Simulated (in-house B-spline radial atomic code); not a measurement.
Levels of two electrons outside the [Kr] 4d10 core along the 48-electron series, above the ground level 4f2 J4; labels give the leading configuration and J, and a prime marks the next level of the same label. Computed with a B-spline radial code for spherical atoms: configuration interaction with many-body perturbation theory for the core, Breit and QED.

```csv
ion,Z,first ionisation energy (eV),excitation of 4f2 J5 (eV),core correlation Breit and QED part of 4f2 J5 (eV),excitation of 4f2 J1 (eV),core correlation Breit and QED part of 4f2 J1 (eV),excitation of 4f2 J6 (eV),core correlation Breit and QED part of 4f2 J6 (eV),excitation of 4f2 J3 (eV),core correlation Breit and QED part of 4f2 J3 (eV)
Np45+,93,2232.4,15.307,-0.28925,27.137,-0.65584,22.967,-0.82315,17.899,-0.28953
Pu46+,94,2323.5,16.348,-0.30721,28.419,-0.65831,24.239,-0.86575,18.995,-0.2995
Am47+,95,?,?,?,?,?,?,?,?,?
Cm48+,96,2510.8,18.58,-0.34501,31.134,-0.66204,26.919,-0.95143,21.34,-0.32014
Bk49+,97,2607.1,19.775,-0.36488,32.572,-0.66332,28.331,-0.99462,22.592,-0.33082
Cf50+,98,2705.1,21.023,-0.38541,34.064,-0.66419,29.794,-1.0381,23.898,-0.34176
Es51+,99,2804.8,22.328,-0.4066,35.614,-0.66472,31.308,-1.0819,25.261,-0.35296
Fm52+,100,?,?,?,?,?,?,?,?,?
Md53+,101,?,?,?,?,?,?,?,?,?
No54+,102,3114.4,26.594,-0.47432,40.618,-0.66411,36.183,-1.2162,29.702,-0.38824
Lr55+,103,3221.1,28.138,-0.4983,42.411,-0.66321,37.924,-1.2621,31.305,-0.40059
Rf56+,104,3329.6,29.746,-0.52301,44.268,-0.66195,39.727,-1.3087,32.973,-0.41323
Db57+,105,3439.7,31.419,-0.54845,46.191,-0.66037,41.592,-1.3559,34.706,-0.42618
Sg58+,106,3551.6,33.16,-0.57464,48.183,-0.65845,43.522,-1.4039,36.507,-0.43945
```

**Question.** Fill in the row of Am47+.

**Answer.** first ionisation energy (eV): 2416.3; excitation of 4f2 J5 (eV): 17.438; core correlation Breit and QED part of 4f2 J5 (eV): -0.3258; excitation of 4f2 J1 (eV): 29.751; core correlation Breit and QED part of 4f2 J1 (eV): -0.66038; excitation of 4f2 J6 (eV): 25.556; core correlation Breit and QED part of 4f2 J6 (eV): -0.9085; excitation of 4f2 J3 (eV): 20.142; core correlation Breit and QED part of 4f2 J3 (eV): -0.3097.

**Question.** Fill in the row of Fm52+.

**Answer.** first ionisation energy (eV): 2906.3; excitation of 4f2 J5 (eV): 23.69; core correlation Breit and QED part of 4f2 J5 (eV): -0.42848; excitation of 4f2 J1 (eV): 37.222; core correlation Breit and QED part of 4f2 J1 (eV): -0.66487; excitation of 4f2 J6 (eV): 32.877; core correlation Breit and QED part of 4f2 J6 (eV): -1.1262; excitation of 4f2 J3 (eV): 26.681; core correlation Breit and QED part of 4f2 J3 (eV): -0.36444.

**Question.** Fill in the row of Md53+.

**Answer.** first ionisation energy (eV): 3009.5; excitation of 4f2 J5 (eV): 25.112; core correlation Breit and QED part of 4f2 J5 (eV): -0.45105; excitation of 4f2 J1 (eV): 38.889; core correlation Breit and QED part of 4f2 J1 (eV): -0.66467; excitation of 4f2 J6 (eV): 34.501; core correlation Breit and QED part of 4f2 J6 (eV): -1.171; excitation of 4f2 J3 (eV): 28.161; core correlation Breit and QED part of 4f2 J3 (eV): -0.3762.

Timing: 14 timed runs behind this took 44 s to 3.4 min of wall time each (median 1.8 min), on one thread (processor not recorded).
